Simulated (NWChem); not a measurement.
```
        SMILES          formula  geometry optimised at
-  -----------  ---------------  ---------------------
A       N[Si]I  SiNH2I, singlet          PBE0/def2-SVP
B  C(Br)=C=CCl         C3H2BrCl    PBE-D3(BJ)/def2-SVP
C     [O]=[Ge]     GeO, singlet          PBE0/def2-SVP
D  [F][AlH][F]            AlHF2          PBE0/def2-SVP
```

Task: Rank by lowest singlet excitation energy, lowest first, as NWChem gives it at PBE/def2-SVP, TDA; def2 core potentials past Kr. Flexible species stand in one conformer each, which need not be the lowest.

Result: A (3.66 eV), B (4.41 eV), C (4.84 eV), D (7.30 eV)
